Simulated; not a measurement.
CH6FNOSi can be A, `CO[SiH](N)F`, or B, `N[SiH2]OCF`.

Gas-phase electronic energies from the program, PBE0-D4/def2-TZVP geometries. CCSD(T)/CBS adds triple-zeta CCSD(T) − MP2 to the extrapolated MP2 energy (def2 sets, frozen cores). Functionals use def2-TZVPP. B3LYP here is the variant with VWN-RPA as its local correlation; programs differ in this. Each species was taken in one conformer, which may not be the lowest.

Question: Which is lower in electronic energy at CCSD(T)/CBS, and by how much? (An estimate is asked.)

Answer: The calculation gave: A, by 51.0 kcal/mol.

Question: Give E(B) − E(A) in kcal/mol with HF/def2-TZVPP, CCSD/def2-TZVPP, CCSD(T)/def2-TZVPP, CCSD(T)/def2-SVP, B3LYP, MP2/def2-TZVPP, B2PLYP. (Best estimate.)

Answer: the program gave: HF/def2-TZVPP 50.3, CCSD/def2-TZVPP 50.1, CCSD(T)/def2-TZVPP 49.6, CCSD(T)/def2-SVP 43.9, B3LYP 48.7, MP2/def2-TZVPP 51.5, B2PLYP 49.9. None reverses the order clearly.

Question: Does the order hold for the free energy at 298.15 K (harmonic terms from PBE0-D4)? (An estimate is asked.)

Answer: the program gave: Yes: G(B) − G(A) = +50.2 kcal/mol, for one conformer each. Modes under 60 cm⁻¹, often nearly free rotors, make the harmonic entropy too high.

Largest T1 diagnostic: 0.011.

From r2SCAN to r2SCAN0 (25 % exact exchange), in def2-TZVPP and without D4, E(B) − E(A) moves by +0.8 kcal/mol. At CCSD(T), def2-SVP lies −7.1 kcal/mol from the extrapolated value and def2-TZVPP −1.3 kcal/mol.

Wall-clock times of runs on species here (11 atoms): PBE0-D4/def2-TZVPP single point (2 runs), 1.5 to 2.2 s each; CCSD(T)/def2-SVP single point (2 runs), 3.2 to 4.1 s each; PBE0-D4/def2-TZVP relaxation (2 runs), 26 to 30 s each; CCSD(T)/def2-TZVPP single point (2 runs), 45 s to 1.8 min each; PBE0-D4/def2-TZVP vibrational analysis (2 runs), 87 s to 1.8 min each. They ran on 4 threads of AMD EPYC 7B13 (where recorded). Some hosts were shared, and the program was a development build.
